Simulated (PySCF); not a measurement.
# Static response to an electric field

Species: [Pd(CO)Cl3]-, CCl₃OPd (charge -1 and singlet state).
Structure used (PBE0-D3(BJ)/def2-SVP), in Å, numbered top down from 1:
```
atom  x, y, z in Å
Pd1   -0.466   -0.001    0.006
C2     1.390    0.005   -0.014
O3     2.529    0.008   -0.028
Cl4   -0.349    2.334   -0.046
Cl5   -2.774   -0.011    0.027
Cl6   -0.330   -2.335    0.056
```

Level: CAM-B3LYP/def2-SVPD (PySCF), static field, nuclei fixed, core orbitals frozen in the response. The polarisability tensor in these axes (au):

```
x   123.42  -0.05  -0.54
y    -0.05 131.86  -1.36
z    -0.54  -1.36  69.89
```

Diagonalise the tensor; give its mean and Δα, where Δα² is half the sum of the squared differences of the eigenvalues.

Principal values 69.86, 123.42 and 131.89 au; mean 108.39 au = 16.06 Å³ = 17.87 × 10⁻⁴⁰ C²·m²/J; Δα = 58.26 au (54 % of the mean).

Give the principal axes and the span of the nuclei along them.

Largest value along (0.00, 1.00, -0.02), where the nuclei span 4.67 Å; middle along (1.00, 0.00, -0.01), 5.30 Å; least along (0.01, 0.02, 1.00), 0.00 Å. The strongest response doesn't lie along the longest of the three spans.

Rayleigh depolarisation ratio (linearly polarised light, static tensor)?

ρ = 3Δα²/(45ᾱ² + 4Δα²) = 10184.1/(528706 + 13578.8) = 0.0188.

Form Σ f/ω² (atomic units) for the 10 lowest TDDFT singlets, given as eV and f, and set it beside the mean polarisability, which is this sum over all singlets: 2.87, 0.0000; 3.11, 0.0149; 3.31, 0.0002; 3.31, 0.0007; 3.53, 0.0069; 4.09, 0.0076; 4.51, 0.0032; 4.59, 0.0009; 4.88, 0.0000; 4.98, 0.0089.

They add up to 2.36 au, 2.2 % of the 108.39 au; the largest single term is 1.14 au, from the state at 3.11 eV. Terms in order: 0.00, 1.14, 0.01, 0.05, 0.41, 0.34, 0.12, 0.03, 0.00, 0.27 au. Higher excitations give the rest. The strengths listed sum to 0.043.

Isolated species at its PBE0-D3(BJ)/def2-SVP geometry, gas phase. Atoms past krypton carry effective core potentials; spin–orbit coupling is left out. The geometry's basis has no diffuse functions.

These values come from a run that also computed excited states. Hardware: x86-64 server, one thread, shared host. Cost: 24 s.
